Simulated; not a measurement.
Results of a calculation; reference values are marked as such.
Fe8+, configuration [Ne] 3s1.75 3p6 3d0.25 (fractional occupations, a model configuration).

Code: a radial shooting solver on a logarithmic mesh with Libxc functionals. Model: non-relativistic Kohn-Sham, exchange-only B88, spin-polarised, spherical densities, point nucleus; open shells are filled with parallel spins first.

Energy parts (eV):
part                  energy
total             -33778.938
kinetic            33778.938
electron-nucleus  -77108.243
Hartree            10885.516
exchange           -1335.150

Orbitals (lengths in bohr, moments of r in powers of bohr; <r^-3> diverges for s and p1/2):
orbital,occ.,eigenvalue (eV),<r^2>,<r^-3>
1s up,1,-7115.688,0.004692,-
1s down,1,-7115.517,0.004692,-
2s up,1,-990.7380,0.08567,-
2s down,1,-990.3190,0.08563,-
2p up,3,-880.3277,0.06849,463.9
2p down,3,-879.9733,0.06844,464.1
3s up,1,-252.6807,0.6486,-
3s down,0.75,-251.5838,0.6500,-
3p up,3,-219.0062,0.6712,74.20
3p down,3,-217.9387,0.6731,73.99
3d up,0.25,-164.6685,0.6645,9.089
3d down,0,-163.6462,0.6673,9.078

The highest occupied level is 3d up at -164.67 eV. Spin moment in Bohr magnetons: 0.5.

Time and hardware: the run behind this took 0.09 s of wall time on one thread of AMD EPYC 7R43. The host was shared with other jobs.
